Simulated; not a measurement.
6 gas-phase steps of group 14 species, written in SMILES but for small gases and atoms, in each of which the number of molecules changes (small partners taken up: H2O; given off: none). Reaction energies in kcal/mol, right side less left side, on B3LYP-D3(BJ)/def2-TZVP stationary points reached from drawn starts (curvature not checked).

| row | step | r2SCAN/def2-TZVPPD | wB97M-V/def2-TZVPPD |
|---|---|---|---|
| 1 | O[SiH](O)O + H2O → O.O[SiH](O)O | -10.2 | -10.1 |
| 2 | F[SiH3].O + H2O → F[SiH3].O.O | -7.2 | -7.1 |
| 3 | H2O + [GeH3][O][SnH3] → O.[GeH3][O][SnH3] | -7.1 | -7.2 |
| 4 | F[Si](F)(F)F + H2O → F[Si](F)(F)F.O | -4.4 | -4.4 |
| 5 | F[Si](F)(F)F.O + H2O → F[Si](F)(F)F.O.O | -3.5 | -3.5 |
| 6 | [SiH3]O[SiH3] + H2O → O.[SiH3]O[SiH3] | -2.8 | ? |

No zero-point or thermal terms; no spin–orbit coupling. One arrangement of each flexible species, with no search for the lowest. No counterpoise correction.

Codes used: the program. Each number belongs to the level named beside it. Elements past Kr take the def2 small-core potentials, without spin–orbit coupling.

The rows were drawn at random from the listed steps of this kind that kept their bonds on relaxing, hold no state known to be excited and show no strong spin contamination (nor T1 past 0.05 where coupled cluster ran); restricted singlets weren't searched for lower solutions, and sets that span under 5 kcal/mol aren't shown. They stand in the order of the third column.

Task: Fit a straight line y = a + b·x through the complete rows, with x the r2SCAN/def2-TZVPPD and y the wB97M-V/def2-TZVPPD value, and use it for row 6. How does it compare with the computed value?

Result: Means over the 5 complete rows: x -6.48, y -6.46. Σ(x − x̄)(y − ȳ) = 27.57 and Σ(x − x̄)² = 27.95, so b = 0.986 and a = -6.46 − 0.986 × (-6.48) = -0.07 kcal/mol. The residuals have rms 0.07 and median size 0.03 kcal/mol; without the fit y − x has mean 0.02 and median 0.00 kcal/mol. For row 6 the line gives -0.07 + 0.986 × (-2.8) = -2.8 kcal/mol, an extrapolation past the fitted range. The computed wB97M-V/def2-TZVPPD value is -3.0 kcal/mol, 0.2 kcal/mol below the line. Taking y = x would miss by 0.2 kcal/mol, so here the line does no better than the cheap value itself. wB97M-V/def2-TZVPPD is a functional with errors of its own, not an exact or measured value.
